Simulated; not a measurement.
Geometry optimisation, RKS B3LYP-D4/def2-SVP.

The input (input.yaml):

```yaml
crystal:
  periodic: [false, false, false]
  atoms:
    - { symbol: In, position_ang: [-0.134067, -0.632439, -0.587059] }
    - { symbol: C, position_ang: [-0.002518, -0.340285, 2.777258] }
    - { symbol: H, position_ang: [-0.984602, -0.203652, 3.250642] }
    - { symbol: H, position_ang: [0.76861, -0.469732, 3.549228] }
    - { symbol: H, position_ang: [0.244279, 0.5586, 2.187002] }
    - { symbol: Cl, position_ang: [1.90365, 0.400506, -1.163165] }
    - { symbol: Cl, position_ang: [-2.012449, 0.496512, -1.452309] }
    - { symbol: H, position_ang: [-0.226693, -2.045296, 0.445134] }
    - { symbol: H, position_ang: [-0.028411, -1.231513, 2.122869] }
basis:
  gaussian: { orbitals: def2-SVP }
hamiltonian:
  xc: b3lyp
  dispersion: d4
relax:
  f_tol: 0.03
  max_steps: 50
```

Command:

```bash
$ dft run input.yaml --threads 2 --pin off --max-ram 3072MiB --backend cpu --events-out ev --progress --plain --runs-dir out
```

**Question.** Where does it end, and by what steps?

**Answer.** The run converged. The force dipped under the threshold on the way, but the program's further checks kept it going. After 17 steps the energy has fallen by 0.240 eV; H3 moved furthest, 1.04 Å.

```csv
step,energy less start (eV),largest force component (eV/Å),accepted
0,0.0000,0.704,yes
1,-0.0961,0.253,yes
2,-0.1202,0.241,yes
3,-0.1440,0.139,yes
4,-0.1644,0.121,yes
5,-0.1786,0.246,yes
6,-0.1919,0.230,yes
7,-0.2077,0.173,yes
8,-0.2207,0.270,yes
9,-0.2262,0.270,yes
10,-0.2346,0.085,yes
11,-0.2368,0.037,yes
12,-0.2366,0.256,no
13,-0.2383,0.010,yes
14,-0.2383,0.191,yes
15,-0.2393,0.031,yes
16,-0.2395,0.003,yes
17,-0.2397,0.028,yes
```

```xyz
9
Properties=species:S:1:pos:R:3
In -0.184 -0.748 -0.466
C 0.059 -0.275 2.643
H -0.881 0.173 2.287
H 0.142 -0.102 3.727
H 0.919 0.195 2.145
Cl 1.735 0.579 -0.827
Cl -2.171 0.526 -0.510
H -0.150 -2.452 -0.337
H 0.060 -1.363 2.468
```

Whether the end is a true minimum wasn't checked by a vibrational analysis.

Run time: 21 s on 2 threads of AMD EPYC 9R45 96-Core Processor (Zen 5) (shared host), peak memory 0.26 GiB.
